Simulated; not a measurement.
The structure below was handed to an optimiser as a first guess. Tetraantimony (intended: SMILES [Sb]12[Sb]3[Sb]1[Sb]23), every atom displaced at random, sigma 0.30 A.

```xyz
4

Sb     2.0153    -0.1862    -0.6163
Sb    -0.7476    -1.0437    -0.4478
Sb    -0.8736    -0.4886     1.5811
Sb    -0.3940     1.7185    -0.5170
```
Charge 0, spin multiplicity 1.

Level of theory: PBE/def2-TZVP with def2 ECPs, restricted.

After 6 energy evaluations the energy has fallen by 139.8 kcal/mol and the intended bonds are there. Against the start: Newly counted as bonds: Sb1–Sb3 (3.64 → 2.85 Å). The end point (Td): minimum.

Final geometry:
```xyz
4

Sb     1.7162    -0.2081    -0.2212
Sb    -0.8564    -1.1585    -0.9802
Sb    -0.4042    -0.2468     1.6771
Sb    -0.4556     1.6133    -0.4757
```

Bonds are judged by distance (1.2 times the sum of covalent radii, 1.32 for bridging hydrogen, 1.5 where pieces are held stiffly; atoms across a flat four-ring of two O, N, S or halogen bridges, and doubly bridged s-block atoms, are not joined).

The first relaxation and Hessian took very roughly 2.5 core-minutes.
